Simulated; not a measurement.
**Molecular dynamics of ClF3Zr**

input.yaml

```yaml
crystal:
  periodic: [false, false, false]
  atoms:
    - { symbol: Zr, position_ang: [0.000418, 0.0, 0.024391] }
    - { symbol: Cl, position_ang: [9.6e-05, 0.0, 2.379059] }
    - { symbol: F, position_ang: [1.786285, 0.0, -0.620267] }
    - { symbol: F, position_ang: [-0.892449, 1.546508, -0.620541] }
    - { symbol: F, position_ang: [-0.892449, -1.546508, -0.620541] }
basis:
  gaussian: { orbitals: def2-SVP }
hamiltonian:
  xc: b3lyp
  dispersion: d4
md:
  timestep: 2.0
  n_steps: 250
  ensemble: nve
  temperature: 700.0
  initial_velocities: maxwell_boltzmann
  seed: 486327
```

Command:

```bash
$ dft run input.yaml --threads 2 --pin off --max-ram 3072MiB --backend cpu --events-out ev --progress --plain --runs-dir out
```

It starts from a relaxed structure.

Output, in part (step lines, the closing report, with atoms numbered from 0):

```
md step     0: t =     0.00 fs  T =   700.0 K  F+E_penalty+E_count = -21953.55301566 eV  E_kin = 0.271446 eV  conserved = -21953.28156966 eV  (28 SCF iters)
[... lines left out ...]
Total energy: -21953.47058670 eV, -806.7751634643 hartree
Atom 0 at     0.005388    -0.029693     0.050813 Å, force    -0.733802     0.747650    -1.699972 eV/Å
Atom 1 at     0.021709     0.068522     2.363657 Å, force     0.007440    -0.121532     0.647847 eV/Å
Atom 2 at     1.781018    -0.028225    -0.644074 Å, force    -0.245222     0.014202     0.184106 eV/Å
Atom 3 at    -0.931700     1.561311    -0.568095 Å, force     0.674394    -1.030894     0.410319 eV/Å
Atom 4 at    -0.912123    -1.518370    -0.747305 Å, force     0.297190     0.390574     0.457700 eV/Å
Dipole moment:     0.047743    -0.085403     0.123290 e Å
```

The steps, from the saved trajectory:

```tsv
time (fs)	T (K)	potential energy less start (eV)	conserved less start (meV/atom)
0	700	0.000	0.00
16	330	0.145	0.39
32	319	0.149	0.28
48	387	0.122	0.04
64	103	0.233	0.37
80	217	0.189	0.35
96	515	0.072	0.06
112	414	0.112	0.31
128	368	0.131	0.38
144	557	0.056	0.06
160	322	0.148	0.29
176	159	0.212	0.38
192	367	0.130	0.07
208	222	0.187	0.29
224	243	0.179	0.35
240	573	0.050	0.08
256	453	0.097	0.27
272	389	0.122	0.34
288	474	0.088	0.12
304	255	0.174	0.26
320	126	0.225	0.39
336	294	0.158	0.16
352	343	0.139	0.21
368	313	0.152	0.41
384	539	0.063	0.18
400	544	0.061	0.18
416	284	0.164	0.41
432	296	0.158	0.22
448	278	0.165	0.17
464	102	0.234	0.41
480	353	0.136	0.26
496	503	0.077	0.17
```

All steps were run. The conserved energy stayed within 0.51 meV per atom of its start (net change 0.21 meV per atom), so the integration is sound. Over the second half the temperature averaged 0.50 of the 700 K drawn at the start: a run that starts near a minimum puts about half its kinetic energy into the potential. A run of 0.5 ps of so small a system gives no equilibrium averages.

The same pairs are bonded in the first frame and the last. Pairs count as bonded within 1.25 times the sum of covalent radii (0.12 Å more for H–H).

Last frame:

```xyz
5
Properties=species:S:1:pos:R:3
Zr 0.005 -0.030 0.051
Cl 0.022 0.069 2.364
F 1.781 -0.028 -0.644
F -0.932 1.561 -0.568
F -0.912 -1.518 -0.747
```

The run took 11 min on 2 threads of Arm Neoverse V1 (shared host), peak memory 0.19 GiB.
